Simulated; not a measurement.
Reactions of C7H16, SMILES `CCCC(C)(C)C`.

Gas-phase electronic energies from the program, PBE0-D4/def2-TZVP geometries. CCSD(T)/CBS is the MP2 limit (def2-TZVPP, def2-QZVPP) plus CCSD(T) − MP2 in def2-TZVPP, frozen cores. This one scheme is used for every species. DFT in def2-TZVPP. B3LYP here is the variant with VWN-RPA as its local correlation; programs differ in this. def2 core potentials past Kr. For Y outer-core shells are correlated without core-valence functions, which leaves a few kJ/mol of doubt a bond. Each species was taken in one conformer, which may not be the lowest.

| reaction | CCSD(T)/CBS(def2) (kJ/mol) |
| --- | --- |
| `CCCC(C)(C)C` + `OCF` → `CCCOCF` + `CC(C)C` | 40 |
| `CCCC(C)(C)C` + `[SiH3][CH]1[NH][AlH]1` → `C[N]1[AlH][CH]1[SiH3]` + `CCC(C)(C)C` | ? |
| `CCCC(C)(C)C` + `OB([SiH3])Cl` → `COB([SiH3])Cl` + `CCC(C)(C)C` | 51 |
| `CCCC(C)(C)C` + `CC(C)C=O` → `CC(C)C(=O)C(C)(C)C` + `CCC` | -26 |
| `CCCC(C)(C)C` + `[OH][Y]([OH])[OH]` → `C[O][Y]([OH])[OH]` + `CCCC(C)C` | 65 |
| `CCCC(C)(C)C` + CH₃NH₂ → `CCCNC` + `CC(C)C` | 29 |
| `CCCC(C)(C)C` + `BN[SiH2]C` → `BN(C)[SiH2]C` + `CCCC(C)C` | ? |
| `CCCC(C)(C)C` + `CO[SiH]` → `CC[Si]OC` + `CC(C)(C)C` | -33 |
| `CCCC(C)(C)C` + H–F → `CC(C)(C)F` + `CCC` | 18 |
| `CCCC(C)(C)C` + `S[SiH2]Cl` → `CCS[SiH2]Cl` + `CC(C)(C)C` | ? |

Task: Fill in the missing values. (Best estimate.)

Result: The calculation gave: `CCCC(C)(C)C` + `[SiH3][CH]1[NH][AlH]1` → `C[N]1[AlH][CH]1[SiH3]` + `CCC(C)(C)C`: +20.8 kJ/mol; `CCCC(C)(C)C` + `BN[SiH2]C` → `BN(C)[SiH2]C` + `CCCC(C)C`: +42.5 kJ/mol; `CCCC(C)(C)C` + `S[SiH2]Cl` → `CCS[SiH2]Cl` + `CC(C)(C)C`: +1.4 kJ/mol.

Largest T1 diagnostic: 0.015, for `CO[SiH]`.

Wall times of runs on species here (2 to 25 atoms): PBE0-D4/def2-TZVPP single point (26 runs), 0.15 to 15 s each on 2 to 4 threads, plus one NVIDIA H100 GPU for 6 of the runs; PBE0-D4/def2-TZVP vibrational analysis (18 runs), 1.2 s to 4.5 min each on 2 to 4 threads. They ran on various AMD EPYC, Arm Neoverse and Intel Xeon processors (where recorded). Some hosts and some GPUs were shared, so the times are rough. The program was a development build.
